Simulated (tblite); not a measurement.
Species: C5H11AsFGa.
Bonds: C1–C2 (double), C2–C3, C3–As4, As4–C5, C5–C6, As4–Ga7, Ga7–F8. Hydrogens: H9, H10 on C1; H11 on C2; H12, H13 on C3; H14, H15 on C5; H16, H17, H18 on C6; H19 on Ga7.

Computed with GFN2-xTB (tblite), gas phase: L-BFGS steps from a force-field or distance-geometry start until the largest atomic force falls under 0.01 eV/Å.

Step 61: E = -670.4874 eV
```
atom  x, y, z in Å  |  force x, y, z in eV/Å
C1     -2.9842   -0.2095   -0.4488   -0.002   0.008  -0.022
C2     -1.9118    0.5602   -0.5438    0.015  -0.045   0.015
C3     -1.2545    1.2060    0.6189    0.035  -0.018  -0.019
As4     0.3362    0.1306    1.3128   -0.016   0.001  -0.013
C5      0.9299   -0.9257   -0.3118   -0.023   0.019   0.033
C6      1.6824   -2.1531    0.1917    0.014   0.014   0.002
Ga7     1.9094    1.9650    0.8490    0.022   0.031   0.015
F8      3.6181    1.6722    0.4193   -0.055  -0.020   0.001
H9     -3.4758   -0.3831    0.4964    0.040  -0.001  -0.027
H10    -3.4201   -0.6834   -1.3119   -0.023   0.015   0.005
H11    -1.4491    0.7232   -1.5121    0.006   0.026   0.045
H12    -0.9235    2.2202    0.3706    0.005   0.014  -0.029
H13    -1.9536    1.2730    1.4579   -0.004  -0.027  -0.012
H14     0.0549   -1.2299   -0.8893   -0.040  -0.021   0.021
H15     1.5776   -0.3343   -0.9654   -0.005  -0.024   0.027
H16     2.5269   -1.8466    0.8137    0.003  -0.022  -0.069
H17     2.0555   -2.7571   -0.6350    0.002   0.040   0.012
H18     1.0188   -2.7690    0.8012    0.007  -0.019   0.019
H19     1.6530    3.5505    0.6674    0.018   0.029  -0.004
```

Step 62: E = -670.4884 eV
```
atom  x, y, z in Å  |  force x, y, z in eV/Å
C1     -2.9843   -0.2086   -0.4500    0.013  -0.005  -0.027
C2     -1.9115    0.5600   -0.5446    0.033  -0.034   0.019
C3     -1.2533    1.2042    0.6175    0.021   0.006   0.017
As4     0.3353    0.1297    1.3146   -0.017  -0.004  -0.024
C5      0.9285   -0.9263   -0.3113   -0.026   0.043   0.038
C6      1.6833   -2.1521    0.1927   -0.006   0.026  -0.012
Ga7     1.9064    1.9636    0.8488    0.014   0.039   0.022
F8      3.6124    1.6677    0.4182   -0.035  -0.024  -0.005
H9     -3.4741   -0.3860    0.4951    0.031   0.005  -0.021
H10    -3.4176   -0.6820   -1.3139   -0.043   0.005  -0.008
H11    -1.4472    0.7251   -1.5112   -0.001   0.020   0.020
H12    -0.9237    2.2195    0.3711    0.011   0.009  -0.035
H13    -1.9527    1.2714    1.4561   -0.011  -0.028  -0.003
H14     0.0518   -1.2287   -0.8895    0.000  -0.019   0.039
H15     1.5775   -0.3315   -0.9616   -0.025  -0.044   0.022
H16     2.5351   -1.8427    0.8034   -0.013  -0.032  -0.066
H17     2.0454   -2.7610   -0.6346    0.019   0.027   0.000
H18     1.0230   -2.7633    0.8106    0.017  -0.017   0.029
H19     1.6559    3.5500    0.6694    0.015   0.027  -0.004
```

Q: Estimate the geometry and energy of step 63. (The exact step hangs on the optimiser's Hessian estimate; all steps are aligned on step 62, rigid shifts and turns removed.)

A: E = -670.4894 eV, largest force 0.071 eV/Å
```
atom  x, y, z in Å  |  force x, y, z in eV/Å
C1     -2.9841   -0.2081   -0.4515    0.028  -0.016  -0.026
C2     -1.9105    0.5590   -0.5447    0.046  -0.017   0.016
C3     -1.2515    1.2033    0.6164    0.001   0.023   0.045
As4     0.3332    0.1285    1.3183   -0.012  -0.002  -0.022
C5      0.9267   -0.9255   -0.3082   -0.023   0.045   0.035
C6      1.6840   -2.1512    0.1930   -0.027   0.028  -0.024
Ga7     1.9034    1.9622    0.8503   -0.001   0.044   0.030
F8      3.6053    1.6626    0.4158   -0.009  -0.028  -0.011
H9     -3.4718   -0.3890    0.4936    0.019   0.007  -0.014
H10    -3.4156   -0.6802   -1.3165   -0.055  -0.002  -0.016
H11    -1.4453    0.7268   -1.5096   -0.001   0.016  -0.009
H12    -0.9226    2.2193    0.3698    0.011  -0.005  -0.034
H13    -1.9521    1.2712    1.4539   -0.014  -0.022   0.004
H14     0.0491   -1.2269   -0.8874    0.035  -0.011   0.052
H15     1.5774   -0.3276   -0.9543   -0.043  -0.056   0.008
H16     2.5427   -1.8421    0.7933   -0.017  -0.027  -0.048
H17     2.0372   -2.7620   -0.6359    0.026   0.013  -0.018
H18     1.0275   -2.7602    0.8170    0.024  -0.015   0.036
H19     1.6573    3.5487    0.6674    0.012   0.025  -0.003
```

The energy changes by -0.0010 eV. The first-order estimate −F·Δx gives -0.0014 eV and the mean of the old and new forces, exact on a quadratic surface, -0.0010 eV. The step makes an angle of 72° with the force vector and moves no atom by more than 0.013 Å.

The cost below is that of the whole relaxation. The run took 3.6 s wall on one thread, Arm Neoverse N1 (aarch64) (shared host).
